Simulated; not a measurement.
A nudged elastic band was laid between two geometries of BBrH$_{2}$S (5 atoms, charge 0, multiplicity 1).

Method: RKS B3LYP-D4/def2-SVP.

```
movable images  : 9
climbing image  : yes
spring          : 5.0 eV/Å²
optimiser       : quadratic models (default)
start path      : through a guess of the saddle point
force threshold : 0.03 eV/Å
iteration limit : 60
end points      : relaxed
```

Image 0:

```xyz
5
Properties=species:S:1:pos:R:3
S -1.320 -0.044 -0.291
B 0.406 -0.169 0.148
Br 1.032 -1.773 0.993
H -1.255 1.199 -0.824
H 1.188 0.713 -0.067
```

Image 10:

```xyz
5
Properties=species:S:1:pos:R:3
S -0.866 0.904 -0.608
B 0.563 0.085 0.071
Br 0.532 -1.674 0.838
H -1.782 -0.069 -0.383
H 1.603 0.680 0.040
```

(1) What changes between the two ends?

(2) Give the energies along the band, and the barrier.

(3) What is the geometry of the highest image?

(4) What are the harmonic wavenumbers there?

Answers

(1) No bond is made or broken. The dihedral H4–S1–B2–Br3 goes from -180 to 0°.

(2) It converged. The highest image is number 5 of 0 to 10, 0.69 eV above the first end and 0.71 eV above the last; the last end lies 0.02 eV below the first. A vibrational analysis at the climbing image gives one clearly imaginary mode, 541i cm⁻¹: a first-order saddle point.

```csv
image,path coordinate (Å),energy (eV),dihedral H4–S1–B2–Br3 (°)
0,0.00,0.00,-180
1,0.28,0.06,-161
2,0.56,0.23,-143
3,0.84,0.44,-126
4,1.12,0.62,-108
5,1.40,0.69,-90
6,1.66,0.63,-74
7,1.91,0.45,-56
8,2.17,0.23,-38
9,2.42,0.05,-19
10,2.68,-0.02,0
```

(3) 
```xyz
5
Properties=species:S:1:pos:R:3:forces:R:3
S -1.235 0.716 0.231 0.00 0.00 0.00
B 0.486 0.040 0.161 0.01 0.01 0.00
Br 0.914 -1.698 0.833 0.00 0.00 0.00
H -1.522 0.196 -0.988 0.00 0.00 0.00
H 1.407 0.673 -0.278 -0.01 -0.01 0.00
```

(4) 541i, 225, 570, 621, 796, 840, 1055, 2653, 2656 cm⁻¹.

The run took 2.3 min on 1 thread of AMD EPYC 9R45 96-Core Processor (Zen 5), on a shared host, peak memory 0.17 GiB.
